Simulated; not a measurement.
Program: an electronic-structure code.

The input (input.yaml):

```yaml
crystal:
  periodic: [false, false, false]
  atoms:
    - { symbol: B, position_ang: [-0.797903, -1.422932, -1.567348] }
    - { symbol: Si, position_ang: [0.707463, -0.271667, -1.163135] }
    - { symbol: B, position_ang: [1.968565, -1.000479, 0.144175] }
    - { symbol: S, position_ang: [1.57782, -1.981654, 1.534751] }
    - { symbol: Si, position_ang: [-0.256206, 1.570159, -0.222751] }
    - { symbol: C, position_ang: [-1.080322, 1.192369, 1.432507] }
    - { symbol: H, position_ang: [-1.339129, -2.038582, -0.715428] }
    - { symbol: H, position_ang: [-1.252515, -1.520369, -2.652088] }
    - { symbol: H, position_ang: [1.383622, 0.205207, -2.364489] }
    - { symbol: H, position_ang: [3.117326, -0.76186, 0.039386] }
    - { symbol: H, position_ang: [0.215573, -2.077546, 1.354664] }
    - { symbol: H, position_ang: [0.757767, 2.597259, -0.011423] }
    - { symbol: H, position_ang: [-1.256865, 2.138134, -1.118811] }
    - { symbol: H, position_ang: [-0.361088, 0.774338, 2.15721] }
    - { symbol: H, position_ang: [-1.503984, 2.108976, 1.876792] }
    - { symbol: H, position_ang: [-1.903123, 0.466046, 1.320288] }
magnetization:
  spin_polarized: true
basis:
  gaussian: { orbitals: STO-3G }
hamiltonian:
  xc: pbe
md:
  timestep: 0.5
  n_steps: 25
  ensemble: nvt_nose_hoover
  temperature: 3000.0
  initial_velocities: maxwell_boltzmann
  seed: 878498
  nose_hoover: { tau: 100.0, chain_length: 3 }
  dt: 0.5
```

Run as:

```bash
$ dft run input.yaml --threads 1 --pin off --max-ram 2048MiB --backend cpu --events-out ev --progress --plain --runs-dir out
```

Task: What happens when this is run?

Result: The input was rejected before any iteration.

```
Error: YAML parse error: error: line 34 column 3: unknown field `dt`, expected one of timestep, n_steps, ensemble, temperature, temperature_schedule, friction, pressure, stress_2d, fix_cell, beads, quantum_up_to, nose_hoover, initial_velocities, initial_site_velocities, seed, constraints, density_extrapolation, masses
  --> <input>:34:3
   |
32 |   seed: 878498
33 |   nose_hoover: { tau: 100.0, chain_length: 3 }
34 |   dt: 0.5
   |   ^ unknown field `dt`, expected one of timestep, n_steps, ensemble, temperature, temperature_schedule, friction, pressure, stress_2d, fix_cell, beads, quantum_up_to, nose_hoover, initial_velocities, initial_site_velocities, seed, constraints, density_extrapolation, masses
```

Run time: the PBE/STO-3G dynamics run behind this (16 atoms in its input) lasted 0.06 s of wall time on one thread of AMD EPYC 7R43 (Zen 3). The host was shared with other jobs. The program was a development build.
